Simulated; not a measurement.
An input meant for Sn22H28, a nanocrystal cut from cubic tin (charge 0, singlet; with a point charge).

```yaml
crystal:
  periodic: [false, false, false]
  atoms:
    - {symbol: Sn, position_ang: [-3.031269, -0.760701, -1.545551]}
    - {symbol: Sn, position_ang: [-2.596048, 1.548397, 0.647326]}
    - {symbol: Sn, position_ang: [-0.763611, -0.655139, -3.281185]}
    - {symbol: Sn, position_ang: [-0.650863, -2.599532, -1.543322]}
    - {symbol: Sn, position_ang: [-0.737121, -0.736167, 0.733260]}
    - {symbol: Sn, position_ang: [1.322484, -3.032256, 0.648975]}
    - {symbol: Sn, position_ang: [1.303787, -0.638549, -1.524559]}
    - {symbol: Sn, position_ang: [1.324365, -0.650677, 2.594283]}
    - {symbol: Sn, position_ang: [-0.636073, 1.302220, -1.523328]}
    - {symbol: Sn, position_ang: [-0.649395, 3.827262, 0.759400]}
    - {symbol: Sn, position_ang: [1.306051, 1.303251, 0.739071]}
    - {symbol: Sn, position_ang: [-0.650151, 1.540472, 2.594829]}
    - {symbol: Sn, position_ang: [3.826833, -0.763470, 0.758465]}
    - {symbol: Sn, position_ang: [-1.630093, -1.904291, -2.690733]}
    - {symbol: Sn, position_ang: [-1.635774, 0.391507, -0.337699]}
    - {symbol: Sn, position_ang: [-1.897771, 2.691853, 1.899302]}
    - {symbol: Sn, position_ang: [0.322433, 0.320907, -2.684211]}
    - {symbol: Sn, position_ang: [0.335545, -1.907707, -0.336874]}
    - {symbol: Sn, position_ang: [0.393148, 0.335004, 1.630642]}
    - {symbol: Sn, position_ang: [2.306664, -1.903311, 1.627264]}
    - {symbol: Sn, position_ang: [2.681345, 0.320820, -0.326049]}
    - {symbol: Sn, position_ang: [0.377754, 2.679420, -0.379248]}
    - {symbol: H, position_ang: [-3.754634, -0.063078, -2.232721]}
    - {symbol: H, position_ang: [-3.220425, -1.447655, -0.850746]}
    - {symbol: H, position_ang: [-3.756027, 0.734304, 1.443697]}
    - {symbol: H, position_ang: [-3.750309, 2.234887, 0.047265]}
    - {symbol: H, position_ang: [-1.247472, -0.060533, -4.549817]}
    - {symbol: H, position_ang: [-0.060358, -1.247429, -3.900905]}
    - {symbol: H, position_ang: [-1.240619, -3.219555, -0.847013]}
    - {symbol: H, position_ang: [-0.053267, -3.758399, -2.228511]}
    - {symbol: H, position_ang: [-1.444038, -1.235146, 1.233150]}
    - {symbol: H, position_ang: [0.725840, -3.218166, 1.446565]}
    - {symbol: H, position_ang: [1.907265, -3.759180, 0.050101]}
    - {symbol: H, position_ang: [2.225110, -1.250229, -2.223509]}
    - {symbol: H, position_ang: [0.729611, -1.239000, 3.217668]}
    - {symbol: H, position_ang: [2.232485, -0.060156, 3.212843]}
    - {symbol: H, position_ang: [-1.246418, 1.904171, -1.907540]}
    - {symbol: H, position_ang: [-1.449051, 3.900454, 0.066994]}
    - {symbol: H, position_ang: [-0.053571, 3.898755, 1.243055]}
    - {symbol: H, position_ang: [2.226832, 2.220362, 1.245092]}
    - {symbol: H, position_ang: [-1.242481, 0.722910, 3.211807]}
    - {symbol: H, position_ang: [-0.054388, 2.223672, 3.756716]}
    - {symbol: H, position_ang: [3.899529, -1.246427, 0.064723]}
    - {symbol: H, position_ang: [4.548507, -0.070357, 1.450898]}
    - {symbol: H, position_ang: [-2.236073, -2.237161, -2.908864]}
    - {symbol: H, position_ang: [-2.603375, 3.395342, 2.606079]}
    - {symbol: H, position_ang: [0.931103, 0.930004, -2.896878]}
    - {symbol: H, position_ang: [3.394785, -2.608247, 2.233428]}
    - {symbol: H, position_ang: [3.376137, 0.929952, -0.935315]}
    - {symbol: H, position_ang: [0.931690, 3.373855, -0.935607]}
basis:
  gaussian: {orbitals: def2-SVP, fitting: {mean_field: def2-universal-jkfit}, final_grid: {core_spheres: 20, valence_spheres: 16, degree: 47}, point_charges: [{charge: -1.00, position_ang: [10.587, -0.340, -0.469]}]}
hamiltonian: {xc: {name: B3LYP}, dispersion: d3bjatm}
accuracy: high
output: {forces: true}
```

```sh
$ dft run in.yaml --threads 11 --pin off --events-out ev --progress --plain --max-ram 110592MiB --backend cuda --devices 0, --max-vram 75GiB
```

Shortened log:

```
Functional definition: B3LYP
5300 factors; integrals over basis functions are off by at most 1.9e-1 eV
mean field evaluation 1: about -128102.1323 eV, gradient 5.4e1 eV
mean field evaluation 2: about -128084.4742 eV, gradient 1.1e2 eV
mean field evaluation 4: about -128110.6897 eV, gradient 6.0e0 eV
mean field evaluation 8: about -128110.7725 eV, gradient 1.1e0 eV
mean field evaluation 16: about -128110.7756 eV, gradient 8.0e-4 eV
mean field -128110.77559290 eV, -4707.9841664365 hartree, gradient 9.7e-8 eV, S^2 0.000000; 0 other end points of the search recorded, 0 dependent functions left out
reference -128110.77566615 eV, -4707.9841691286 hartree; 256, 256 occupied and 456, 456 virtual orbitals, 5300 factors
Total energy: -128127.02129458 eV, -4708.5811849616 hartree
Atom 0 force    -1.042229    27.123107   -23.940211 eV/Å
Atom 1 force   -47.016418     4.157768    -1.236511 eV/Å
Atom 2 force   -50.425417    16.416547   -69.264188 eV/Å
Atom 3 force    23.367854   -51.801300    -9.433144 eV/Å
Atom 4 force     8.286551   -19.726574    -1.719208 eV/Å
Atom 5 force    13.704355   -40.104678   -21.052693 eV/Å
Atom 6 force    28.159084   -16.274445    13.794509 eV/Å
Atom 7 force    41.640404    -9.975065    43.275902 eV/Å
Atom 8 force    33.950951     4.850816    17.110918 eV/Å
Atom 9 force   -89.909833    20.505154   -59.767640 eV/Å
Atom 10 force    57.111905    61.329560   -39.439261 eV/Å
Atom 11 force    15.675660    12.854523    30.733907 eV/Å
Atom 12 force    15.428566    37.720073    83.685077 eV/Å
Atom 13 force    58.315030    38.737459    20.827582 eV/Å
Atom 14 force   -25.155856   -19.253420   -19.299281 eV/Å
Atom 15 force   -17.566740    34.200121    16.918678 eV/Å
Atom 16 force    24.453285    16.467270    -2.643001 eV/Å
Atom 17 force    19.938555    24.091875    16.102310 eV/Å
Atom 18 force   -53.677202    -7.314196    19.399933 eV/Å
Atom 19 force    39.335310    -2.811252    16.661690 eV/Å
Atom 20 force    -8.322564     1.893152    -6.113071 eV/Å
Atom 21 force    -3.164165   -16.102892    -2.692024 eV/Å
Atom 22 force   -12.421534    11.878906   -11.792330 eV/Å
Atom 23 force   -11.926649   -38.233235    38.956186 eV/Å
Atom 24 force    -1.673963    -1.860177     1.424536 eV/Å
Atom 25 force    -4.771042     3.085221    -3.533422 eV/Å
Atom 26 force    -2.992610     3.046610    -5.883357 eV/Å
Atom 27 force    23.427405   -20.039139   -21.482192 eV/Å
Atom 28 force   -20.457700   -21.443275    22.883438 eV/Å
Atom 29 force     3.452524    -5.186835    -2.991071 eV/Å
Atom 30 force   -39.329070   -28.411910    28.637194 eV/Å
Atom 31 force   -31.417621   -11.654160    40.768005 eV/Å
Atom 32 force    17.947161   -23.338969   -18.658408 eV/Å
Atom 33 force     9.732578    -7.935575    -7.926285 eV/Å
Atom 34 force   -26.809105   -25.903568    28.847462 eV/Å
Atom 35 force    13.699370     9.367372    10.032552 eV/Å
Atom 36 force   -47.300488    46.329741   -30.348330 eV/Å
Atom 37 force   -32.381637     5.357015   -28.509652 eV/Å
Atom 38 force   116.852868    16.078854    95.422600 eV/Å
Atom 39 force     6.175118     6.135140     5.172878 eV/Å
Atom 40 force   -13.162363   -17.790398    14.176442 eV/Å
Atom 41 force     3.442385     2.670738     4.826949 eV/Å
Atom 42 force    11.481753   -60.982956   -85.532249 eV/Å
Atom 43 force    12.387174    11.678004    12.383576 eV/Å
Atom 44 force  -157.939254   -88.015082   -58.347891 eV/Å
Atom 45 force   -12.100295    11.972907    12.197572 eV/Å
Atom 46 force    62.146943    61.847367   -23.683983 eV/Å
Atom 47 force     5.257207    -4.486375     4.678239 eV/Å
Atom 48 force    21.468098    19.663469   -19.607116 eV/Å
Atom 49 force    24.153224    29.184326   -24.022587 eV/Å
Dipole moment:     0.795897    -0.187983    -0.160088 e Å
```

In this input the geometry is squeezed to about two thirds of its size. The calculation finished and met its thresholds. The result belongs to that input, not to the species as meant.

In the def2 sets Sn takes a core potential; there is no spin–orbit coupling. B3LYP takes the VWN-RPA correlation.

Cost: the run behind this (50 atoms in its input) needed 12 s on one NVIDIA H100 GPU, with 11 threads of AMD EPYC 7R13. The host was shared, and the program was a development build.
